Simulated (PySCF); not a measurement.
The numbers are results of PBE-D3(BJ)/def2-TZVP run with PySCF, not measurements. All species are isolated molecules in the gas phase. One relaxed conformer stands for a flexible species; it need not be the lowest. Excitations are Tamm–Dancoff values on a coarser integration grid. The basis has no diffuse functions, so Rydberg states are missing or too high.

Reference species (SMILES): `C/[SiH]=[SiH]/N` (neutral, multiplicity 1).

```
Item                    Value
-------------------  --------
HOMO–LUMO gap         2.26 eV
T1 excitation (TDA)   1.56 eV
LUMO                 -2.25 eV
```

After one change: the HOMO–LUMO gap goes up by 0.97 eV; the T1 excitation (TDA) goes up by 1.06 eV; the LUMO increases by 0.74 eV.

Problem. Name the change that produced these shifts. The new species is one of these.
(A) `C=[Si](N)[SiH3]`
(B) `[SiH3]/C=N\[SiH3]`
(C) `[SiH3]/C=N/[SiH3]`
(D) `[H]/N=C\[SiH2][SiH3]` (N–C–Si–Si torsion 111°)

Solution. A, `C=[Si](N)[SiH3]`
